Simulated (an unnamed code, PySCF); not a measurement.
Stretching the Ga1–H2 bond in GaH3Se (SMILES [GaH2][SeH]) (multiplicity 1 held, fragments rigid). Energies count from the point at 1.561 Å.
Geometry at that point (charge 0, multiplicity 1):
```xyz
5

Ga     0.2749     0.0112    -1.1530
H     -0.8038    -0.5760    -2.1169
H      1.6617     0.6037    -1.5559
Se    -0.3040    -0.0284     1.1136
H      0.9571     0.5901     1.5522
```

```tsv
level	energy at R = 4.996 Å (eV)	cost
U-HF/LANL2DZ	2.740	-
R-HF/cc-pVTZ	6.646	-
U-HF/cc-pVTZ	2.784	-
R-PBE/cc-pVTZ	4.542	×1
R-r2SCAN/cc-pVTZ	4.957	×2
U-r2SCAN/cc-pVTZ	3.514	-
U-B3LYP/LANL2DZ	3.606	-
U-B3LYP/cc-pVTZ	3.563	-
U-wB97X-V/cc-pVTZ	3.703	-
R-MP2/cc-pVTZ	4.995	-
U-SCS-MP2/cc-pVTZ	3.585	-
R-CCSD(T)/cc-pVTZ	3.147	×2
CASSCF(2,2)/cc-pVTZ	3.210	-
FIC-MRCISD+Q on CASSCF(2,2)/cc-pVTZ	3.596	-
```

The rows run from 2.740 (U-HF/LANL2DZ) to 6.646 eV (R-HF/cc-pVTZ). In cc-pVTZ the value moves R-HF 6.646, R-MP2 4.995, R-CCSD(T) 3.147, a shift of -3.499 from R-HF to R-CCSD(T). At this stretch coupled cluster on a closed-shell reference breaks down: the R-CCSD(T) value, well below the 3.596 eV of FIC-MRCISD+Q, reflects a failure of the method and is not the bond's true energy. The 3 U-functionals in cc-pVTZ without D3 or D4 span 0.189, from U-r2SCAN to U-wB97X-V.

Restricted levels (R-, RO-) in cc, def2 and unpolarised 6-31G sets keep to the state of the molecule at rest. Unrestricted levels (U-) break spin symmetry where that is lower. Active spaces are followed from a long bond inwards. Curves can end on different states.

Correlated levels freeze the cores. Filled d and f shells under p-block atoms count as core. Rows in LANL2DZ carry no dispersion term and start afresh at each structure. LANL2DZ brings its own core potentials from Na on.

Doubts at one or more of the structures used: a spin-contaminated determinant (U-HF/LANL2DZ, U-HF/cc-pVTZ, U-r2SCAN/cc-pVTZ, U-B3LYP/LANL2DZ, U-B3LYP/cc-pVTZ, U-wB97X-V/cc-pVTZ, U-SCS-MP2/cc-pVTZ); a restricted determinant that unrestricted orbitals would lower (R-HF/cc-pVTZ, R-PBE/cc-pVTZ, R-r2SCAN/cc-pVTZ, R-MP2/cc-pVTZ, R-CCSD(T)/cc-pVTZ); other coupled-cluster roots lie near (R-CCSD(T)/cc-pVTZ); T1 above 0.05 (R-CCSD(T)/cc-pVTZ).

Codes used: unnamed code (Gaussian basis) for Hartree–Fock, density functionals and correlated methods; PySCF for LANL2DZ rows. Each number belongs to the level named beside it.

Costs are rough ratios of core time to R-PBE/cc-pVTZ (about 5 s over the structures, on one shared machine); a dash marks a level with no comparable run of its own.

The unnamed code is an electronic-structure program.
